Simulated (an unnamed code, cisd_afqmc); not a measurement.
Species: BNH$_{6}$, charge 0, singlet. BNH6 (SMILES B.N).
B3LYP-D3(BJ)/def2-TZVP minimum from the unnamed code:
```xyz
8

B      0.2443     0.7151     0.5419
H      1.0528     0.2582     1.3147
H      0.7080     1.5350    -0.2147
H     -0.7825     1.0706     1.0701
N     -0.1914    -0.5601    -0.4245
H     -0.5972    -1.3112     0.1263
H      0.6143    -0.9337    -0.9179
H     -0.8774    -0.2734    -1.1167
```

Atomisation energy term by term, kcal/mol (programs: unnamed code, cisd_afqmc). Open shells are spin-unrestricted; no spin-orbit coupling. Cores are frozen in correlated methods. Rows without X2C or -DK are non-relativistic. AFQMC/CISD: phaseless, guided by CISD from CCSD amplitudes; bars are statistical, one sigma. Outlying blocks are dropped, and bars are widened where a walk drifts. Over all cases where full CI ran beside it in this data, AFQMC minus full CI had a median of +0.1 mEh and passed +0.4 mEh in a tenth of the cases. CBS(X,Y): correlation extrapolated as X^-3, Hartree-Fock from the larger set. A bracket is a step between two methods taken in the basis named. 'core' is core correlation in cc-pwCVTZ, 'X2C' scalar relativity in cc-pVTZ-DK, both at CCSD(T). Where a partner has so few electrons that a lower coupled-cluster level is exact, that level stands in.

| term | basis | kcal/mol |
|---|---|---|
| Hartree-Fock | cc-pVQZ | 453.26 |
| CCSD correlation | CBS(cc-pVTZ,cc-pVQZ) | 150.42 |
| (T) | CBS(cc-pVTZ,cc-pVQZ) | 6.23 |
| CCSDT(Q) - CCSD(T) | cc-pVTZ | 0.14 |
| core correlation | cc-pwCVTZ | 2.06 |
| scalar relativity | X2C, cc-pVTZ-DK | -0.38 |
| sum: De |  | 611.7 |

The step beyond CCSD(T) by other levels: AFQMC/CISD in cc-pVDZ 0.15 ± 0.32; CCSDT(Q) in cc-pVDZ 0.33 kcal/mol.
